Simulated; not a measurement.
Results of a calculation; reference values are marked as such.
The neptunium ion Np90+, configuration [He] 2s1.

Code: a radial shooting solver on a logarithmic mesh with Libxc functionals. Model: non-relativistic Kohn-Sham, LDA (Slater exchange, Perdew-Wang correlation), spin-unpolarised, spherical densities, point nucleus; relativity is left out, which matters for an element this heavy; without spin polarisation the odd electron is poorly described.

Energy parts (eV):
total: -261936.99
kinetic: 261926.91
electron-nucleus: -526685.92
Hartree: 4383.72
exchange-correlation: -1561.71

Orbitals (lengths in bohr, moments of r in powers of bohr; r(90%) holds 90 % of the orbital's charge):
orbital,occ.,eigenvalue (eV),<1/r>,r(90%),<r>
1s,2,-114921.9,92.61,0.0288,0.01621
2s,1,-28226.70,22.90,0.0995,0.06541
2p,0,-28053.80,22.85,0.0876,0.05477
3s,0,-12438.53,10.13,0.213,0.1478

The highest occupied level is 2s at -28227 eV. Virial ratio -V/T = 2.00004. The density falls to 0.001 e/bohr^3 at r = 0.24 bohr. The electron density at the nucleus is 5.387e+05 e/bohr^3. Summed over all electrons, <r^2> = 0.005694 bohr^2, which gives a Langevin (diamagnetic) susceptibility term of -0.00451 x 10^-6 cm^3/mol. For comparison, the ionisation energy in NIST's Atomic Spectra Database is 33722 eV (theoretical). In exact Kohn-Sham theory the highest level is minus the ionisation energy; the functional's error, spin-orbit coupling or QED terms that a run lacks, the filling of open shells and the uncertainty of a tabulated value can all part the two.

The calculation behind this needed 0.02 s of wall time on one thread (processor not recorded).
